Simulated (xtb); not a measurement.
The aim was a calculation of CaCl₂ (SMILES [Cl][Ca][Cl]), singlet, at a GFN2-xTB geometry (such geometries of metal compounds can be far from the true shape), atoms displaced at random by about 0.06 Å a coordinate with GFN2-xTB (xtb).

The xtb input:
```
$ xtb mol.xyz --gfn 2 --chrg 0 --uhf 0 --opt --iterations 3 --json

# file mol.xyz
3

Ca     0.10907963    -0.72923858     0.04384037
Cl     1.27034413     0.86070129    -1.36867449
Cl    -1.53261955     0.21691498     1.43506296
```

The log (banner, timings and long lists left out):

```
          :  -> wf. convergence          0.1000000E-03 e    :
          :  Broyden damping             0.4000000          :
          :  net charge                          0          :
          :  unpaired electrons                  0          :
          ...................................................

 iter      E             dE          RMSdq      gap      omega  full diag
   1     -9.2707048 -0.927070E+01  0.111E+01    1.52       0.0  T
   2     -9.3542580 -0.835532E-01  0.131E+01    6.26       1.0  T
   3     -9.5898086 -0.235551E+00  0.113E+01    3.46       1.0  T

   *** convergence criteria cannot be satisfied within 3 iterations ***

         #    Occupation            Energy/Eh            Energy/eV
      -------------------------------------------------------------
         1        2.0000           -1.0534969             -28.6671
         2        2.0000           -1.0466156             -28.4799
         3        2.0000           -0.4553648             -12.3911
         4        2.0000           -0.4362821             -11.8718
         5        2.0000           -0.4324960             -11.7688
         6        2.0000           -0.4290966             -11.6763
         7        2.0000           -0.4259887             -11.5917
         8        2.0000           -0.4254502             -11.5771 (HOMO)
ERROR STOP

Error termination. Backtrace:
         9                         -0.2983098              -8.1174 (LUMO)
        10                         -0.1194405              -3.2501
        11                         -0.0297144              -0.8086
        12                          0.0001428               0.0039
        13                          0.0231420               0.6297
       ...                                ...                  ...
        27                          0.4802464              13.0682
      -------------------------------------------------------------
                  HL-Gap            0.1271404 Eh            3.4597 eV
             Fermi-level           -0.3618800 Eh           -9.8473 eV

########################################################################
[ERROR] Program stopped due to fatal error
-3- Single point calculation terminated
-2- xtb_calculator_singlepoint: Electronic structure method terminated
-1- scf: Self consistent charge iterator did not converge
########################################################################

abnormal termination of xtb
```

Task: Why isn't this the intended calculation, and what should change?

Result: --iterations 3 is too few SCF cycles. The run doesn't converge: `-1- scf: Self consistent charge iterator did not converge`. Mend: leave the default.
```diff
-$ xtb mol.xyz --gfn 2 --chrg 0 --uhf 0 --opt --iterations 3 --json
+$ xtb mol.xyz --gfn 2 --chrg 0 --uhf 0 --opt --json
```
The mended run converges to -9.65817 Eh.
